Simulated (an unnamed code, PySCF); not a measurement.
Species: C3H5O2 (charge 0, doublet). It need not be the lowest isomer of its formula. 
Geometry from a B3LYP-D3(BJ)/def2-TZVP (unnamed code) optimisation:
```
C
H 1 1.0991
H 1 1.0991 2 103.74
C 1 1.4798 2 112.06 3 121.08
H 4 1.0788 1 120.34 2 121.92
H 4 1.0797 5 119.82 1 180.00
C 1 1.5104 2 107.18 3 -113.20
O 7 1.2016 1 126.37 2 -124.58
O 7 1.3544 8 122.59 1 -180.00
H 9 0.9699 7 106.97 8 0.00
```
Charge 0, spin multiplicity 2.

Property: atomisation energy (electronic, to ground-state atoms), in kcal/mol. Valence correlation only, unless marked. Open shells are spin-unrestricted. No spin-orbit coupling. Non-relativistic. The coupled-cluster limit lacks core correlation, which all-electron functionals hold. CBS marks a two-point X^-3 extrapolation of the correlation energy; Hartree-Fock from the larger set. The bracket is a focal-point correction in the basis named.

```csv
level,program,atomisation energy (kcal/mol)
HF-D4/def2-TZVPD,PySCF + dftd4,___
SVWN5/def2-TZVPD,unnamed code,___
r2SCAN/def2-TZVPD,unnamed code,995.7
r2SCAN-D3(BJ)/def2-TZVPD,unnamed code + dftd3,996.8
PBE0-D3(BJ)/def2-TZVP,unnamed code + dftd3,996.2
PBE0-D3(BJ)/def2-TZVPD,unnamed code + dftd3,996.3
PBE0-D4/def2-TZVPD,unnamed code + dftd4,996.0
BHLYP-D3(BJ)/def2-TZVPD,unnamed code + dftd3,___
TPSSh/def2-TZVPD,PySCF,981.1
B2PLYP/def2-TZVPD,unnamed code,976.7
SCS-MP2/STO-3G,unnamed code,884.9
"RI-MP2/CBS(cc-pVTZ,cc-pVQZ)+[CCSD(T)-MP2]/cc-pVTZ",unnamed code,___
```

Q: Some entries are withheld; supply them.

A: 
- HF-D4/def2-TZVPD, atomisation energy (kcal/mol): 716.7
- SVWN5/def2-TZVPD, atomisation energy (kcal/mol): 1154.9
- BHLYP-D3(BJ)/def2-TZVPD, atomisation energy (kcal/mol): 949.0
- RI-MP2/CBS(cc-pVTZ,cc-pVQZ)+[CCSD(T)-MP2]/cc-pVTZ, atomisation energy (kcal/mol): 987.1
